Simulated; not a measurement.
Es III, 97 electrons, occupied as [Rn] 5f11.

Method: scalar-relativistic Kohn-Sham, exchange-only B88, spin-polarised, spherical densities, point nucleus; open shells are filled with parallel spins first (spin-orbit coupling, left out, can overturn this in heavy ions); computed with a radial shooting solver on a logarithmic mesh with Libxc functionals.

Energy parts (eV):
part                   energy
total              -920461.67
kinetic            1124765.53
electron-nucleus  -2368034.82
Hartree             337396.77
exchange            -14589.16

Orbitals (lengths in bohr, moments of r in powers of bohr; r(max) is where P^2 peaks):
| orbital | occ. | eigenvalue (eV) | <r^2> | r(max) | <r> |
|---|---|---|---|---|---|
| 1s up | 1 | -139400.4 | 0.0002102 | 0.007034 | 0.01216 |
| 1s down | 1 | -139400.4 | 0.0002102 | 0.007034 | 0.01216 |
| 2s up | 1 | -26834.97 | 0.003112 | 0.04287 | 0.05104 |
| 2s down | 1 | -26834.95 | 0.003112 | 0.04287 | 0.05104 |
| 2p up | 3 | -21616.59 | 0.002917 | 0.03756 | 0.04873 |
| 2p down | 3 | -21616.58 | 0.002917 | 0.03756 | 0.04873 |
| 3s up | 1 | -6939.184 | 0.01999 | 0.1221 | 0.1320 |
| 3s down | 1 | -6938.776 | 0.01999 | 0.1221 | 0.1320 |
| 3p up | 3 | -5516.926 | 0.02219 | 0.1269 | 0.1382 |
| 3p down | 3 | -5516.490 | 0.02219 | 0.1269 | 0.1382 |
| 3d up | 5 | -4431.858 | 0.01861 | 0.1042 | 0.1262 |
| 3d down | 5 | -4431.514 | 0.01860 | 0.1042 | 0.1262 |
| 4s up | 1 | -1850.010 | 0.09082 | 0.2709 | 0.2837 |
| 4s down | 1 | -1849.744 | 0.09083 | 0.2709 | 0.2837 |
| 4p up | 3 | -1387.567 | 0.1086 | 0.2936 | 0.3093 |
| 4p down | 3 | -1387.346 | 0.1086 | 0.2936 | 0.3093 |
| 4d up | 5 | -974.3780 | 0.1175 | 0.2961 | 0.3197 |
| 4d down | 5 | -974.1286 | 0.1175 | 0.2961 | 0.3197 |
| 4f up | 7 | -553.8401 | 0.1117 | 0.2535 | 0.3101 |
| 4f down | 7 | -553.4429 | 0.1117 | 0.2536 | 0.3100 |
| 5s up | 1 | -433.5053 | 0.3726 | 0.5525 | 0.5774 |
| 5s down | 1 | -432.2073 | 0.3718 | 0.5521 | 0.5767 |
| 5p up | 3 | -286.0352 | 0.4819 | 0.6190 | 0.6553 |
| 5p down | 3 | -284.3647 | 0.4807 | 0.6184 | 0.6545 |
| 5d up | 5 | -145.5241 | 0.6532 | 0.6910 | 0.7584 |
| 5d down | 5 | -143.5745 | 0.6520 | 0.6901 | 0.7576 |
| 5f up | 7 | -18.6206 | 1.607 | 0.8478 | 1.139 |
| 5f down | 4 | -16.7563 | 1.689 | 0.8474 | 1.162 |
| 6s up | 1 | -72.3505 | 1.812 | 1.160 | 1.273 |
| 6s down | 1 | -70.5987 | 1.830 | 1.163 | 1.279 |
| 6p up | 3 | -38.4481 | 2.953 | 1.417 | 1.618 |
| 6p down | 3 | -37.2136 | 3.016 | 1.425 | 1.635 |
| 6d up | 0 | -12.4672 | 8.520 | 2.143 | 2.706 |
| 6d down | 0 | -12.0198 | 8.989 | 2.193 | 2.778 |
| 7s up | 0 | -15.0697 | 12.08 | 2.921 | 3.289 |
| 7s down | 0 | -14.8112 | 12.37 | 2.954 | 3.328 |
| 7p up | 0 | -9.6844 | 21.70 | 3.937 | 4.407 |
| 7p down | 0 | -9.5479 | 22.24 | 3.990 | 4.461 |

The highest occupied level is 5f down at -16.756 eV. Spin moment in Bohr magnetons: 3. For comparison, the ionisation energy in NIST's Atomic Spectra Database is 22.7 eV (semi-empirical). In exact Kohn-Sham theory the highest level is minus the ionisation energy, but local and semilocal functionals leave it too shallow, through self-interaction and a potential that decays too fast; potentials with the right tail come closer. The density falls to 0.001 e/bohr^3 at r = 3.56 bohr.

Run on one thread of a shared host, so times are rough (Arm Neoverse N1): 0.55 s of CPU time, 0.55 s wall, 16 iterations on 2626 mesh points.
